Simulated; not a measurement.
`[CH3][GaH][O]CO` and `OC[O][Zn][Br]` differ in one atom or group.

PBE0-D4/def2-TZVP geometries, multiplicity 1. Each molecule was computed in one conformer, which needn't be the lowest.

Scalar relativity is left out up to krypton.

| property | `[CH3][GaH][O]CO` |
| --- | --- |
| size of the dipole moment (B3LYP/def2-TZVPP) / D | 1.98 |
| HOMO energy (ωB97M-V/def2-TZVPP) / eV | -9.40 |
| LUMO energy (PBE/def2-TZVPP) / eV | -1.03 |
| zero-point energy (PBE0-D4/def2-TZVP) / kJ/mol | 235.2 |
| LUMO energy (B3LYP/def2-TZVPP) / eV | -0.48 |
| ideal-gas entropy at 298 K and 1 bar (rigid rotor, harmonic PBE0-D4/def2-TZVP) / J/(mol·K) | 370 |

Task: Give the same properties after the change, and the shifts. (Estimate.)

Result: the program gave:
```csv
property,`OC[O][Zn][Br]`,shift
size of the dipole moment (B3LYP/def2-TZVPP) / D,3.48,1.50
HOMO energy (ωB97M-V/def2-TZVPP) / eV,-10.00,-0.60
LUMO energy (PBE/def2-TZVPP) / eV,-1.72,-0.69
zero-point energy (PBE0-D4/def2-TZVP) / kJ/mol,124.1,-111.1
LUMO energy (B3LYP/def2-TZVPP) / eV,-1.14,-0.66
"ideal-gas entropy at 298 K and 1 bar (rigid rotor, harmonic PBE0-D4/def2-TZVP) / J/(mol·K)",363,-7
```

With PBE0 the HOMO falls by 0.56 eV and the LUMO falls by 0.63 eV, so the gap narrows by about 0.07 eV. PBE moves the HOMO by -0.56 eV and ωB97M-V by -0.60 eV. The zero-point energy changes by -111.1 kJ/mol with -12 modes. Dipoles are sizes alone; their direction can turn. Modes under 60 cm⁻¹, often nearly free rotors, make the harmonic entropy too high.

B3LYP here is the variant with VWN-RPA as its local correlation; programs differ in this.

Spin–orbit coupling is left out; it splits and shifts lone-pair levels of the heavy atoms by tenths of an eV.

Positive LUMOs are unbound, so they and the gaps depend on the basis.

Wall-clock times of runs on species here (8 to 12 atoms): PBE0-D4/def2-TZVPP single point (2 runs), 3.9 to 6 s each; B97M-V/def2-TZVPP single point (2 runs), 12 to 15 s each; wB97M-V/def2-TZVPP single point (2 runs), 14 to 20 s each; PBE0-D4/def2-TZVP relaxation (2 runs), 45 s to 2.1 min each; PBE0-D4/def2-TZVP vibrational analysis (2 runs), 3.6 min each. They ran on 4 threads of Arm Neoverse V1. The hosts were shared with other jobs. The program was a development build.
